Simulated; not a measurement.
Neutral hassium inside a hard spherical wall (all orbitals vanish at R), configuration held at [Rn] 5f14 6d6 7s2 and not refilled when levels cross. All-electron calculation, scalar-relativistic Kohn-Sham, PBE, spin-polarised, spherical densities, finite nucleus; open shells are filled with parallel spins first (spin-orbit coupling, left out, can overturn this in heavy ions); Fermi nuclear charge, rms radius 5.97 fm (estimated from 0.836 A^(1/3) + 0.57 fm). Program: a radial shooting solver on a logarithmic mesh with Libxc functionals. Eigenvalues in eV for spin up, with the zero of energy where the potential of the charges vanishes at infinity; a dash marks a level that is unbound or too diffuse for the functional's potential to be trusted. A positive occupied level is held by the wall or, in an anion where self-interaction has pushed it up, behind a barrier. The pressure on the wall is -dE/dV.

\begin{tabular}{lrrrrrrrrr}
R (bohr) & E (hartree) & kinetic (hartree) & e(6p) & e(5f) & e(7s) & e(6d) & e(7p, empty) & e(7d, empty) & pressure (GPa) \\ \hline
free & -42525.2239 & 54615.186 & -47.747 & -42.948 & -8.342 & -5.985 & -1.311 & - & 0 \\
12 & -42525.2239 & 54615.186 & -47.745 & -42.947 & -8.341 & -5.984 & -1.282 & 1.999 & 0.000221 \\
10 & -42525.2238 & 54615.188 & -47.733 & -42.934 & -8.332 & -5.973 & -1.195 & 2.861 & 0.00454 \\
7 & -42525.2157 & 54615.263 & -47.392 & -42.585 & -8.062 & -5.672 & -0.273 & 6.816 & 0.534 \\
3.5 & -42523.9897 & 54621.360 & -36.638 & -30.620 & 5.583 & 5.125 & 23.893 & 51.752 & 380 \\
3 & -42522.3554 & 54628.520 & -29.625 & -22.420 & 18.995 & 13.733 & 44.917 & 82.369 & 1320 \\
2.5 & -42517.8101 & 54647.780 & -16.025 & -7.016 & 50.429 & 32.008 & 90.297 & 142.38 & 5660 \\
\end{tabular}

Time and hardware: 7 timed runs behind this needed 0.4 to 0.43 s of wall time each (median 0.41 s), on one thread (processor not recorded).
